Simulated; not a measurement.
Reactions of `[BH2][SnH2][SiH2][SiH3]`.

Computed with an electronic-structure code on PBE0-D4/def2-TZVP structures; ΔE is electronic, products minus reactants. CCSD(T)/CBS is the MP2 limit (def2-TZVPP, def2-QZVPP) plus CCSD(T) − MP2 in def2-TZVPP, frozen cores. This one scheme is used for every species, atoms too. Functionals use def2-TZVPP. Open shells (•) are unrestricted, without spin–orbit coupling. Spin–orbit coupling would lower the free atoms: a little for B, Si; strongly for Sn. Elements past krypton have def2 core potentials. Bonds to Sn are less sure, by a few kJ/mol each and by 10 to 20 or more in all where they break to atoms, as the def2 sets lack core-valence functions. Each species was taken in one conformer, which may not be the lowest. Close contacts that the SMILES don't draw, and that count in the energies: Cl···B 2.10 Å in `[BH2][SnH2][CH2]Cl`; Al···F 1.96 Å in `F[CH](F)[AlH2]`; Al···F 1.99 Å in `F[CH](F)[AlH][SiH3]`.

```tsv
reaction	PBE0-D4 (kJ/mol)	ωB97M-V (kJ/mol)	r2SCAN-D4 (kJ/mol)	CCSD(T)/CBS(def2) (kJ/mol)
`[BH2][SnH2][SiH2][SiH3]` + `OBF` → `BOBF` + `[SiH3][SiH2][SnH3]`	-118	-127	-123	-119
`[BH2][SnH2][SiH2][SiH3]` + H₂ → `[BH2][SnH2][SiH3]` + SiH₄	-2	-16	-5	-9
`[BH2][SnH2][SiH2][SiH3]` + `CCl` → `[BH2][SnH2][CH2]Cl` + `[SiH3][SiH3]`	54	49	51	52
`[BH2][SnH2][SiH2][SiH3]` + `[SiH3]OBCl` → `[BH2][SnH2][SiH3]` + `[SiH3][SiH2]OBCl`	16	16	16	19
`[BH2][SnH2][SiH2][SiH3]` → B• + 9 H• + 2 Si• + Sn•	3557	3592	3598	3608
`[BH2][SnH2][SiH2][SiH3]` + `NB(F)S` → `FB(S)[SiH2][SiH3]` + `[BH2][SnH2][NH2]`	180	176	177	173
`[BH2][SnH2][SiH2][SiH3]` + `F[CH](F)[AlH2]` → `F[CH](F)[AlH][SiH3]` + `[BH2][SnH2][SiH3]`	3	5	4	5
`[BH2][SnH2][SiH2][SiH3]` + NH₃ → `[BH2][SnH2][NH2]` + `[SiH3][SiH3]`	63	49	56	53
`[BH2][SnH2][SiH2][SiH3]` + `N=C=N` → `BN=C=N` + `[SiH3][SiH2][SnH3]`	-129	-129	-132	-119
`[BH2][SnH2][SiH2][SiH3]` + `CCCCl` → `[BH2][SnH2][CH2]Cl` + `CC[SiH2][SiH3]`	34	30	32	34
```

Largest T1 diagnostic: 0.017, for `N=C=N`.

Wall times of runs on species here (2 to 14 atoms): PBE0-D4/def2-TZVPP single point (22 runs), 0.05 to 4.2 s each; B97M-V/def2-TZVPP single point (19 runs), 0.15 to 14 s each; wB97M-V/def2-TZVPP single point (22 runs), 0.15 to 19 s each; MP2/def2-QZVPP single point (14 runs), 8 to 34 s each; PBE0-D4/def2-TZVP relaxation (22 runs), 0.15 to 48 s each; PBE0-D4/def2-TZVP vibrational analysis (19 runs), 0.15 s to 3.3 min each. They ran on 2 to 4 threads of various AMD EPYC, Arm Neoverse and Intel Xeon processors (where recorded). Some hosts were shared, and the program was a development build.
